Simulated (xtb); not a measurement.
CH3O, charge -1, singlet, at a GFN2-xTB geometry (a state made from the parent by changing its charge). Base run: GFN2-xTB (xtb 6.7.1).

The xtb input:
```
$ xtb mol.xyz --gfn 2 --chrg -1 --json

# file mol.xyz
5

C     -0.51390156     0.07626767     0.02223563
O      0.76449148    -0.11345749    -0.03307821
H     -1.00021609    -0.07494676     1.06091615
H     -0.87862308     1.13345583    -0.27366344
H     -1.15368332    -0.60845513    -0.65604075
```

Variants of this job, named by their change:

```tsv
change	ΔE vs base (kJ/mol)	HOMO-LUMO gap (eV)	G_solv (kcal/mol)	SCF cycles
base	0.00	10.73	-	10
gbsa = methanol	-297.3	10.98	-71.35	10
etemp = 10000	-1.18	10.76	-	10
etemp = 5000	0.00	10.73	-	10
acc = 1000	0.05	10.77	-	5
alpb = toluene	-240.0	10.93	-57.63	10
```

ALPB and GBSA are two models with their own fitted parameters for each solvent, which aren't always the measured dielectric constant.
